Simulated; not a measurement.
```yaml
crystal:
  periodic: [false, false, false]
  atoms:
    - {symbol: Si, position_ang: [0.008134, 0.013418, 0.638820]}
    - {symbol: Cl, position_ang: [0.022902, 0.066821, 2.663798]}
    - {symbol: O, position_ang: [1.543010, 0.094413, -0.016336]}
    - {symbol: C, position_ang: [2.383580, 1.157645, 0.179963]}
    - {symbol: C, position_ang: [3.702104, 0.937745, -0.493926]}
    - {symbol: O, position_ang: [2.053117, 2.122624, 0.817290]}
    - {symbol: H, position_ang: [4.369912, 1.784665, -0.298974]}
    - {symbol: H, position_ang: [3.544936, 0.817699, -1.577061]}
    - {symbol: H, position_ang: [4.149581, -0.000192, -0.131737]}
    - {symbol: O, position_ang: [-0.851111, 1.281203, -0.028693]}
    - {symbol: C, position_ang: [-2.182543, 1.491246, 0.213313]}
    - {symbol: C, position_ang: [-2.668988, 2.729729, -0.472463]}
    - {symbol: O, position_ang: [-2.832309, 0.743823, 0.895802]}
    - {symbol: H, position_ang: [-3.730051, 2.890760, -0.250175]}
    - {symbol: H, position_ang: [-2.516303, 2.632944, -1.558455]}
    - {symbol: H, position_ang: [-2.069470, 3.591876, -0.142877]}
    - {symbol: O, position_ang: [-0.681724, -1.384874, 0.038870]}
    - {symbol: C, position_ang: [-0.195980, -2.635784, 0.311893]}
    - {symbol: C, position_ang: [-1.045934, -3.696056, -0.316244]}
    - {symbol: O, position_ang: [0.794468, -2.805012, 0.972897]}
    - {symbol: H, position_ang: [-0.664844, -4.689146, -0.051940]}
    - {symbol: H, position_ang: [-1.043964, -3.566563, -1.409743]}
    - {symbol: H, position_ang: [-2.088524, -3.578963, 0.015976]}
basis:
  gaussian: {orbitals: def2-TZVP}
magnetization: {spin_polarized: true, initial_magnetization: 2}
hamiltonian: {xc: pbe0, dispersion: d4}
scf: {omitted_lower_state_checks: [starts]}
output: {orbitals: {seedname: orbitals}}
```

```sh
$ dft run in.yaml --threads 4 --pin off --events-out ev --progress --plain --max-ram 6963MiB
```

Does this run fit into the memory that it is given?

No. It has 500 basis functions, and the program plans for 8 GiB where 7 GiB are given.

Run time: the PBE0-D4/def2-TZVP single point behind this (23 atoms in its input) lasted 9 s of wall time on 4 threads of Arm Neoverse V2. The host was shared, so the time is rough. The program was a development build.
